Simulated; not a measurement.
Geometry optimisation, RKS PBE/def2-SVP.

Input file:

```yaml
crystal:
  periodic: [false, false, false]
  atoms:
    - { symbol: Ga, position_ang: [0.028851, -0.791751, -0.476738] }
    - { symbol: H, position_ang: [0.181085, 0.444258, 1.996298] }
    - { symbol: C, position_ang: [1.748026, -0.024631, -1.174787] }
    - { symbol: H, position_ang: [2.284846, -0.863686, -1.671406] }
    - { symbol: H, position_ang: [1.51282, 0.707266, -1.97724] }
    - { symbol: C, position_ang: [2.660573, 0.613926, -0.113506] }
    - { symbol: H, position_ang: [3.646041, 0.910517, -0.535844] }
    - { symbol: H, position_ang: [2.211028, 1.532964, 0.3198] }
    - { symbol: H, position_ang: [2.872706, -0.073832, 0.733695] }
    - { symbol: C, position_ang: [-1.688059, 0.05909, -1.02396] }
    - { symbol: H, position_ang: [-2.590944, -0.472733, -0.668314] }
    - { symbol: H, position_ang: [-1.721611, 1.102344, -0.644607] }
    - { symbol: H, position_ang: [-1.725237, 0.123863, -2.131961] }
    - { symbol: Si, position_ang: [0.087051, -2.728316, 0.861573] }
    - { symbol: H, position_ang: [-0.2633, -3.961655, 0.056969] }
    - { symbol: H, position_ang: [1.446982, -2.994445, 1.465403] }
    - { symbol: H, position_ang: [-0.894614, -2.698259, 2.010575] }
    - { symbol: H, position_ang: [0.108156, -0.270821, 1.89775] }
basis:
  gaussian: { orbitals: def2-SVP }
hamiltonian:
  xc: pbe
relax:
  f_tol: 0.03
  max_steps: 50
```

Run as:

```bash
$ dft run input.yaml --threads 4 --pin off --max-ram 5120MiB --backend cpu --events-out ev --progress --plain --runs-dir out
```

Problem. Where does it end, and by what steps?

Solution. It converged. The force dipped under the threshold on the way, but the program's further checks kept it going. After 22 steps the energy has fallen by 0.168 eV; H8 moved furthest, 1.23 Å.

| step | energy less start (eV) | largest force component (eV/Å) | accepted |
| --- | --- | --- | --- |
| 0 | 0.0000 | 1.865 | yes |
| 1 | -0.1036 | 0.145 | yes |
| 2 | -0.1126 | 0.347 | yes |
| 3 | -0.1184 | 0.082 | yes |
| 4 | -0.1143 | 0.383 | no |
| 5 | -0.1280 | 0.107 | yes |
| 6 | -0.1328 | 0.099 | yes |
| 7 | -0.1360 | 0.143 | yes |
| 8 | -0.1405 | 0.115 | yes |
| 9 | -0.1443 | 0.203 | yes |
| 10 | -0.1497 | 0.171 | yes |
| 11 | -0.1570 | 0.040 | yes |
| 12 | -0.1602 | 0.056 | yes |
| 13 | -0.1598 | 0.200 | no |
| 14 | -0.1538 | 0.210 | no |
| 15 | -0.1617 | 0.014 | yes |
| 16 | -0.1639 | 0.053 | yes |
| 17 | -0.1643 | 0.123 | yes |
| 18 | -0.1658 | 0.063 | yes |
| 19 | -0.1666 | 0.029 | yes |
| 20 | -0.1668 | 0.071 | yes |
| 21 | -0.1674 | 0.032 | yes |
| 22 | -0.1676 | 0.011 | yes |

```xyz
18
Properties=species:S:1:pos:R:3
Ga 0.024 -0.655 -0.399
H -0.218 1.051 1.465
C 1.667 0.342 -0.963
H 1.885 -0.033 -1.991
H 1.388 1.409 -1.103
C 2.904 0.200 -0.070
H 3.785 0.739 -0.480
H 2.727 0.604 0.949
H 3.203 -0.861 0.058
C -1.759 -0.127 -1.120
H -2.570 -0.286 -0.381
H -1.781 0.927 -1.459
H -1.989 -0.769 -1.997
Si 0.190 -2.709 0.916
H -0.104 -3.912 0.048
H 1.546 -2.949 1.536
H -0.815 -2.750 2.045
H -0.177 0.394 1.870
```

Run time: 61 s on 4 threads of Arm Neoverse V1 (shared host), peak memory 0.2 GiB.
